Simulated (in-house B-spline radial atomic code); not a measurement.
Ionisation energies along the 49-electron series, configuration 1s2 2s2 2p6 3s2 3p6 3d10 4s2 4p6 4d10 4f5/2(3), as differences of self-consistent energies. Dirac energy differences include first-order Breit, QED and recoil terms. NIST's values go from ground level to ground level; the uncertainty of those that are theory runs from under 0.1 % in few-electron ions to several per cent in heavy many-electron ones. Computed with a radial B-spline atomic code at the basis-set limit: Dirac-Hartree-Fock, jj configuration that fills j = l - 1/2 first, finite nuclei.

A number in brackets counts the electrons of a j subshell.

| ion | configuration after | ionisation energy (eV) | IE/(q+1)² (eV) | -ε less Coulomb ΔSCF (eV) | Breit and QED recoil part (eV) | tabulated value (eV) | computed minus tabulated (eV) |
| --- | --- | --- | --- | --- | --- | --- | --- |
| Gd15+ | [Kr] 4d10 4f5/2(2) | 313.0 | 1.2228 | 1.9398 | 0.067566 | 319 | -6.0 |
| Tb16+ | [Kr] 4d10 4f5/2(2) | 351.5 | 1.2163 | 1.9862 | 0.066153 | 358 | -6.5 |
| Dy17+ | [Kr] 4d10 4f5/2(2) | 391.9 | 1.2095 | 2.0287 | 0.063483 | 399 | -7.1 |
| Ho18+ | [Kr] 4d10 4f5/2(2) | 434.0 | 1.2023 | 2.0677 | 0.059543 | 441 | -7.0 |
| Er19+ | [Kr] 4d10 4f5/2(2) | 478.0 | 1.1951 | 2.1037 | 0.054299 | 486 | -8.0 |
| Tm20+ | [Kr] 4d10 4f5/2(2) | 523.8 | 1.1879 | 2.1369 | 0.047722 | 530 | -6.2 |
| Yb21+ | [Kr] 4d10 4f5/2(2) | 571.4 | 1.1807 | 2.1678 | 0.039774 | 580 | -8.6 |
| Lu22+ | [Kr] 4d10 4f5/2(2) | 620.8 | 1.1736 | 2.1965 | 0.030424 | 630 | -9.2 |
| Hf23+ | [Kr] 4d10 4f5/2(2) | 672.0 | 1.1667 | 2.2232 | 0.019636 | 690 | -18.0 |
| Ta24+ | [Kr] 4d10 4f5/2(2) | ? | ? | ? | ? | ? | ? |
| W25+ | [Kr] 4d10 4f5/2(2) | 779.7 | 1.1534 | 2.2717 | -0.0064252 | 784.4 | -4.7 |
| Re26+ | [Kr] 4d10 4f5/2(2) | 836.2 | 1.147 | 2.2937 | -0.021773 | 860 | -23.8 |
| Os27+ | [Kr] 4d10 4f5/2(2) | 894.4 | 1.1408 | 2.3145 | -0.038724 | 920 | -25.6 |
| Ir28+ | [Kr] 4d10 4f5/2(2) | 954.4 | 1.1349 | 2.334 | -0.057316 | 980 | -25.6 |
| Pt29+ | [Kr] 4d10 4f5/2(2) | 1016.2 | 1.1291 | 2.3525 | -0.077593 | 1040 | -23.8 |
| Au30+ | [Kr] 4d10 4f5/2(2) | ? | ? | ? | ? | ? | ? |
| Hg31+ | [Kr] 4d10 4f5/2(2) | ? | ? | ? | ? | ? | ? |
| Tl32+ | [Kr] 4d10 4f5/2(2) | 1211.9 | 1.1129 | 2.4022 | -0.14898 | 1230 | -18.1 |
| Pb33+ | [Kr] 4d10 4f5/2(2) | 1280.7 | 1.1078 | 2.4171 | -0.17644 | 1300 | -19.3 |
| Bi34+ | [Kr] 4d10 4f5/2(2) | 1351.2 | 1.103 | 2.4313 | -0.20581 | 1380 | -28.8 |
| Po35+ | [Kr] 4d10 4f5/2(2) | 1423.4 | 1.0983 | 2.4449 | -0.23713 | 1440 | -16.6 |
| At36+ | [Kr] 4d10 4f5/2(2) | 1497.3 | 1.0938 | 2.4578 | -0.27044 | 1510 | -12.7 |

Question: Fill in the row of Ta24+.

Answer: ionisation energy (eV): 725.0; IE/(q+1)² (eV): 1.1599; -ε less Coulomb ΔSCF (eV): 2.2483; Breit and QED recoil part (eV): 0.0073671; tabulated value (eV): 750; computed minus tabulated (eV): -25.0.

Question: Fill in the row of Au30+.

Answer: ionisation energy (eV): 1079.7; IE/(q+1)² (eV): 1.1235; -ε less Coulomb ΔSCF (eV): 2.37; Breit and QED recoil part (eV): -0.099602; tabulated value (eV): 1100; computed minus tabulated (eV): -20.3.

Question: Fill in the row of Hg31+.

Answer: ionisation energy (eV): 1144.9; IE/(q+1)² (eV): 1.1181; -ε less Coulomb ΔSCF (eV): 2.3865; Breit and QED recoil part (eV): -0.12338; tabulated value (eV): 1160; computed minus tabulated (eV): -15.1.

Time and hardware: 44 timed runs behind this needed 0.46 to 1.6 s of wall time each (median 0.72 s), on one thread (processor not recorded).
